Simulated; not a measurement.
Reactions of C₂H₆FGa (`C[CH](F)[GaH2]`).

Calculated with an electronic-structure code (gas phase, PBE0-D4/def2-TZVP geometries, no zero-point term in ΔE). CBS: MP2 limit from def2 TZ/QZ plus the TZ coupled-cluster correction, frozen cores. This one scheme is used for every species, atoms too. For atomizations the MP2-based limit and the directly extrapolated one differ by several kJ/mol either way, and by 10 to 25 for some Ge, Se and Sn compounds, so smaller differences from it don't rank the levels. DFT in def2-TZVPP. No spin–orbit coupling; open shells (•) take unrestricted orbitals. Spin–orbit coupling would lower the free atoms: a little for C, F; clearly for Ga. def2 core potentials past Kr. For Ga, Ge, In outer-core shells are correlated without core-valence functions, so the limit isn't a true one: a few kJ/mol of doubt a bond, and 10 to 20 or more in all where bonds break to atoms. Scalar relativity is left out up to krypton. Each species was taken in one conformer, which may not be the lowest. Close contacts that the SMILES don't draw, and that count in the energies: Ga···O 2.10 Å in `[OH][GeH2][S][GaH2]`; O···Ga 2.40 Å in `C[CH]([GaH2])O[SiH2][GeH3]`.

```tsv
reaction	PBE-D4 (kJ/mol)	CCSD(T)/CBS(def2) (kJ/mol)
`C[CH](F)[GaH2]` + `C=C[Si](N)(F)Cl` → `C[CH](F)[GaH][NH2]` + `C=C[SiH](F)Cl`	11	6
`C[CH](F)[GaH2]` + CH₃OH → `COC(C)F` + `[GaH3]`	-14	-12
`C[CH](F)[GaH2]` → `[CH3][Ga]([CH3])[F]`	-244	-261
`C[CH](F)[GaH2]` + CH₃SH → `C[S][GaH2]` + `CCF`	-137	-139
`C[CH](F)[GaH2]` + `C[N](C)[InH2]` → `C[N](C)[GaH2]` + `C[CH](F)[InH2]`	-28	-25
`C[CH](F)[GaH2]` + `C[S][GeH2][OH]` → `[OH][GeH2][S][GaH2]` + `CC(C)F`	-195	-212
`C[CH](F)[GaH2]` + `O[SiH2][GeH3]` → `C[CH]([GaH2])O[SiH2][GeH3]` + H–F	-3	-13
`C[CH](F)[GaH2]` + `[SiH3]Cl` → `F[CH]([GaH2])[SiH2]Cl` + CH₄	-44	-40
`C[CH](F)[GaH2]` + `BNC` → `B[NH][GaH2]` + `CC(C)F`	-113	-131
`C[CH](F)[GaH2]` → 2 C• + F• + Ga• + 6 H•	3383	3340
```

Largest T1 diagnostic: 0.017, for `C[N](C)[InH2]`.

Wall-clock times of runs on species here (2 to 17 atoms): PBE-D4/def2-TZVPP single point (25 runs), 0.2 to 8.5 s each on 2 to 4 threads, plus one NVIDIA H100 GPU for one of the runs; PBE0-D4/def2-TZVP vibrational analysis (20 runs), 1.2 s to 3.6 min each on 2 to 4 threads. They ran on various AMD EPYC, Arm Neoverse and Intel Xeon processors (where recorded). Some hosts and some GPUs were shared with other jobs. The program was a development build.
